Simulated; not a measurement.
Au, doublet (core potentials on Au).

The input:
Input:
```yaml
crystal:
  periodic: [false, false, false]
  atoms:
    - {symbol: Au, position_ang: [0.00000000, 0.00000000, 0.00000000]}
basis:
  gaussian:
    orbitals: def2-TZVP
hamiltonian:
  xc: revpbe
magnetization: {spin_polarized: true, initial_magnetization: 1}
```

Q: Estimate the <S^2> that REVPBE/def2-TZVP returns for this input.

A: 0.751

Q: Give the total energy at the level REVPBE/def2-TZVP.

A: -135.7963 Eh

Q: Give the number of basis functions at the level REVPBE/def2-TZVP.

A: 40
